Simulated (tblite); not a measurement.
C14H20O3S (non-ionic photoacid generator), SMILES CCCCS(=O)(=O)C(C)(C)C(=O)c1ccccc1 at step 2 of a GFN2-xTB optimisation (tblite, gas phase), coordinates in Å:

```
  1 C     5.3864    1.5818    0.9148
  2 C     4.1233    1.3729    0.0892
  3 C     3.1859    0.3486    0.7407
  4 C     1.9394    0.1616   -0.0966
  5 S     0.8281   -1.0284    0.7030
  6 O     0.2718   -0.3974    1.8677
  7 O     1.5348   -2.2675    0.8476
  8 C    -0.5855   -1.3541   -0.4850
  9 C    -0.0257   -2.0261   -1.7361
 10 C    -1.5522   -2.3039    0.2137
 11 C    -1.1514    0.0148   -0.8635
 12 O    -0.5617    0.7472   -1.6368
 13 C    -2.4964    0.4221   -0.3807
 14 C    -3.4778    0.6786   -1.3440
 15 C    -4.7384    1.0858   -0.9545
 16 C    -5.0246    1.2632    0.3897
 17 C    -4.0420    1.0483    1.3451
 18 C    -2.7764    0.6335    0.9701
 19 H     5.9369    0.6470    1.0188
 20 H     6.0340    2.3083    0.4316
 21 H     5.1388    1.9475    1.9056
 22 H     4.3953    1.0312   -0.9154
 23 H     3.6042    2.3298   -0.0181
 24 H     2.9112    0.6844    1.7426
 25 H     3.7112   -0.6042    0.8582
 26 H     2.1759   -0.2416   -1.0772
 27 H     1.3905    1.0924   -0.1916
 28 H     0.4438   -2.9792   -1.5015
 29 H    -0.8497   -2.2149   -2.4266
 30 H     0.6992   -1.4109   -2.2574
 31 H    -1.8751   -1.9488    1.1863
 32 H    -2.4347   -2.4489   -0.4121
 33 H    -1.0902   -3.2799    0.3668
 34 H    -3.2426    0.5485   -2.3997
 35 H    -5.5022    1.2703   -1.7041
 36 H    -6.0154    1.5876    0.6952
 37 H    -4.2620    1.2038    2.3960
 38 H    -2.0055    0.4978    1.7192
```

Question: What are the forces on the atoms (eV/Å)?

Answer: 
```
  1 C     0.06   -0.10   -0.09
  2 C     0.01   -0.01    0.01
  3 C     0.24    0.04    0.03
  4 C     0.09    0.07   -0.12
  5 S    -0.21    0.17   -0.53
  6 O    -0.05   -0.13    0.23
  7 O     0.02   -0.20    0.28
  8 C    -0.18    0.13   -0.14
  9 C    -0.07   -0.07   -0.07
 10 C    -0.11   -0.01   -0.09
 11 C     0.03   -0.02   -0.28
 12 O     0.14   -0.36    0.27
 13 C    -0.12   -0.05    0.17
 14 C     0.25   -0.10   -0.06
 15 C    -0.17    0.04   -0.07
 16 C    -0.13    0.07    0.12
 17 C    -0.09    0.05    0.08
 18 C     0.04   -0.12   -0.12
 19 H    -0.05    0.06    0.00
 20 H     0.03    0.02    0.00
 21 H    -0.02    0.01    0.07
 22 H    -0.03    0.01    0.11
 23 H    -0.01   -0.08    0.01
 24 H    -0.08    0.04   -0.03
 25 H    -0.11    0.01   -0.09
 26 H     0.01    0.03    0.02
 27 H    -0.05    0.01   -0.04
 28 H     0.01    0.08    0.19
 29 H     0.03   -0.03    0.00
 30 H     0.01    0.18    0.05
 31 H     0.08    0.21    0.02
 32 H    -0.01    0.03    0.05
 33 H     0.15    0.15   -0.06
 34 H    -0.03    0.01    0.31
 35 H     0.14   -0.03    0.14
 36 H     0.18   -0.07   -0.06
 37 H     0.02    0.00   -0.17
 38 H    -0.02   -0.06   -0.15
```

Time and hardware: the GFN2-xTB geometry optimisation behind this (38 atoms in its input) took 2.7 s of wall time on one thread of Arm Neoverse N1, with a peak memory of 0.18 GiB. The host was shared, so the time is rough.
